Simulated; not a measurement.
Values are calculated unless marked as measured or tabulated.
All-electron atom: Ac19+ in [Xe] 4f14 5d2.

Level of theory: non-relativistic Kohn-Sham, LB94 model potential, spin-polarised, spherical densities, point nucleus; open shells are filled with parallel spins first (spin-orbit coupling, left out, can overturn this in heavy ions); relativity is left out, which matters for an element this heavy (a radial shooting solver on a logarithmic mesh with Libxc functionals).

Energy parts (eV):
part                   energy
kinetic             643199.21
electron-nucleus  -1497404.03
Hartree             222774.81
(The LB94 potential has no energy functional, so no total or exchange-correlation energy is given.)

Orbitals (lengths in bohr, moments of r in powers of bohr; <r^-3> diverges for s and p1/2; r(90%) holds 90 % of the orbital's charge):
orbital,occ.,eigenvalue (eV),<r^4>,r(90%),<r^-3>
1s up,1,-94387.38,3.734e-07,0.0302,-
1s down,1,-94387.41,3.734e-07,0.0302,-
2s up,1,-16600.71,0.00005869,0.109,-
2s down,1,-16600.45,0.00005869,0.109,-
2p up,3,-16063.10,0.00003641,0.0967,25470
2p down,3,-16062.97,0.00003641,0.0967,25470
3s up,1,-4436.408,0.001902,0.258,-
3s down,1,-4436.318,0.001902,0.258,-
3p up,3,-4173.502,0.001655,0.250,5725
3p down,3,-4173.350,0.001654,0.250,5724
3d up,5,-3681.301,0.001063,0.225,1039
3d down,5,-3680.974,0.001063,0.225,1039
4s up,1,-1388.150,0.03762,0.542,-
4s down,1,-1387.941,0.03769,0.542,-
4p up,3,-1267.988,0.03888,0.547,1448
4p down,3,-1267.781,0.03895,0.548,1446
4d up,5,-1044.361,0.04087,0.557,241.0
4d down,5,-1044.165,0.04095,0.557,240.7
4f up,7,-736.2617,0.04266,0.565,61.17
4f down,7,-736.1359,0.04273,0.565,61.11
5s up,1,-578.3455,0.5607,1.06,-
5s down,1,-577.8835,0.5570,1.06,-
5p up,3,-530.2799,0.6458,1.10,392.0
5p down,3,-529.6933,0.6414,1.10,395.5
5d up,2,-444.7921,0.8746,1.19,59.38
5d down,0,-443.9932,0.8691,1.19,60.00

The highest occupied level is 5d up at -444.79 eV. The density falls to 0.001 e/bohr^3 at r = 1.83 bohr. For comparison, the ionisation energy in NIST's Atomic Spectra Database is 444 eV (theoretical). In exact Kohn-Sham theory the highest level is minus the ionisation energy, but local and semilocal functionals leave it too shallow, through self-interaction and a potential that decays too fast; potentials with the right tail come closer. The electron density at the nucleus is 5.084e+05 e/bohr^3. Spin moment in Bohr magnetons: 2. The spin density at the nucleus is -1.820 e/bohr^3 (1s 0.094, 2s -0.912, 3s 0.453, 4s 1.930, 5s -3.386).

Timing: the calculation behind this took 0.23 s of wall time on one thread (processor not recorded).
